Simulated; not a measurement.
`C=[N][In]([F])[SH]` + H₂S → `[F][In]([SH])[SH]` + `C=N`  (ligand exchange at the In–N bond)

Program: an electronic-structure code. Geometries: PBE0-D4/def2-TZVP. ΔE: electronic, gas phase. CCSD(T)/CBS is the MP2 limit (def2-TZVPP, def2-QZVPP) plus CCSD(T) − MP2 in def2-TZVPP, frozen cores. This one scheme is used for every species. Functionals use def2-TZVPP. HSE06 is defined as in plane-wave codes. Elements past krypton have def2 core potentials. For In outer-core shells are correlated without core-valence functions, which leaves a few kJ/mol of doubt a bond. One conformer a species, not always the lowest.

```
             level  ΔE (kJ/mol)
           BLYP-D4        -83.1
        r2SCANh-D4        -94.6
        r2SCAN0-D4        -98.2
           r2SCANh        -94.9
             HSE06        -97.3
           LC-ωPBE        -95.8
RPA@PBE/def2-TZVPP        -85.6
      HF/CBS(def2)       -101.6
```

(1) What does CCSD(T)/CBS give? (Best estimate.)

Largest T1 diagnostic among the species: 0.016.

## Answers

(1) The calculation gave: -92.0 kJ/mol. The listed levels differ from it by 8.9, -2.6, -6.2, -2.9, -5.3, -3.8, 6.4, -9.6 kJ/mol.

From r2SCAN to r2SCAN0 (25 % exact exchange), in def2-TZVPP and without D4, ΔE moves by −6.3 kJ/mol. Leaving LDA and LC-ωPBE aside and taking each functional with its dispersion term where it has one, the values spread over 15.1 kJ/mol, from r2SCAN0-D4 to BLYP-D4. In def2-TZVPP, CCSD(T) changes the Hartree–Fock value by +11.9 kJ/mol (the triples alone add +2.4 kJ/mol) and MP2 changes it by +11.0 kJ/mol.

CCSD(T)/CBS has its own doubt, a few kJ/mol and more with outer-core shells, so smaller differences from it don't rank the levels.

Wall times of runs on species here (3 to 8 atoms): BLYP-D4/def2-TZVPP single point (4 runs), 0.2 to 2.1 s each on 2 to 4 threads; r2SCANh-D4/def2-TZVPP single point (4 runs), 0.4 to 5.5 s each on 2 to 4 threads; MP2/def2-QZVPP single point (2 runs), 7.5 to 18 s each on 4 threads; PBE0-D4/def2-TZVP vibrational analysis (4 runs), 2.9 s to 2 min each on 2 to 4 threads. They ran on Arm Neoverse V1 or Arm Neoverse V2 (where recorded). Some hosts were shared, and the program was a development build.
